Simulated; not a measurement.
Gas-phase electronic energies from the program, PBE0-D4/def2-TZVP geometries. CBS: MP2 limit from def2 TZ/QZ plus the TZ coupled-cluster correction, frozen cores. Functionals use def2-TZVPP. B3LYP here is the variant with VWN-RPA as its local correlation; programs differ in this. Each species was taken in one conformer, which may not be the lowest.

`N[SiH](O)[Si](N)(F)F` + `CN[SiH2][SiH3]` → `N[SiH](O)[SiH2][SiH3]` + `CN[Si](N)(F)F`  (redistribution)

| level | ΔE (kcal/mol) | difference from CCSD(T)/CBS |
| --- | --- | --- |
| PBE-D4 | -12.6 | 2.1 |
| r2SCAN-D4 | -14.7 | 0.0 |
| PBE0-D4 | -14.2 | 0.5 |
| B3LYP-D4 | -13.0 | 1.7 |
| ωB97X-V | -13.7 | 1.0 |
| ωB97M-V | -14.2 | 0.5 |
| B2PLYP | -13.9 | 0.8 |
| PBE | -12.7 | 2.0 |
| r2SCAN | -14.8 | -0.1 |
| PBE0 | -14.4 | 0.3 |
| B3LYP | -13.3 | 1.4 |
| HF/def2-TZVPP | -15.5 | -0.8 |
| MP2/def2-TZVPP | -14.8 | -0.1 |
| SCS-MP2/def2-TZVPP | -14.3 | 0.4 |
| CCSD/def2-TZVPP | -15.3 | -0.6 |
| CCSD(T)/def2-TZVPP | -15.0 | -0.3 |
| HF/def2-QZVPP | -15.4 | -0.7 |
| MP2/def2-QZVPP | -14.6 | 0.1 |
| SCS-MP2/def2-QZVPP | -14.1 | 0.6 |
| HF/CBS(def2) | -15.4 | -0.7 |
| MP2/CBS(def2) | -14.5 | 0.2 |
| CCSD/CBS(def2) | -15.0 | -0.3 |
| CCSD(T)/CBS | -14.7 | 0 |

Largest T1 diagnostic among the species: 0.013.

From PBE to PBE0 (25 % exact exchange), in def2-TZVPP and without D4, ΔE moves by −1.6 kcal/mol.

CCSD(T)/CBS has its own doubt, a few kJ/mol and more with outer-core shells, so smaller differences from it don't rank the levels.

Wall-clock times of runs on species here (12 to 14 atoms): PBE-D4/def2-TZVPP single point (4 runs), 1.5 to 5.5 s each on 2 to 4 threads, plus one NVIDIA H100 GPU for 2 of the runs; PBE0-D4/def2-TZVP vibrational analysis, 86 s on 4 threads. They ran on AMD EPYC 7R13 or Arm Neoverse V1 (where recorded). Some hosts and some GPUs were shared, so the times are rough. The program was a development build.
